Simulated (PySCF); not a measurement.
Al(H)(Me)2(PH3) (C2H10AlP), SMILES P.[AlH]([CH3])[CH3] (of its parts, which are bonded in the computed structure), neutral, multiplicity 1.

Coordinates come from a B3LYP-D3(BJ)/def2-SVP optimisation.

Calculation: CAM-B3LYP/def2-TZVP in PySCF.

Isolated molecule, no solvent.

```
Item                                                                                                           Result
---------------------------------------------------------------------------------------------  ----------------------
total energy                                                                                       -666.01647 hartree
point group                                                                                                        Cs
highest occupied level                                                                                       -8.58 eV
lowest empty level                                                                                            0.87 eV
orbital gap                                                                                                   9.45 eV
dipole moment                                                                                                  3.73 D
quadrupole, principal values (traceless, Buckingham form, about the centre of nuclear charge)  -5.10, -4.35, 9.45 D·Å
mean static polarisability                                                                      81.4 bohr³ (12.07 Å³)
polarisability, principal values                                                               73.1, 81.9, 89.3 bohr³
```
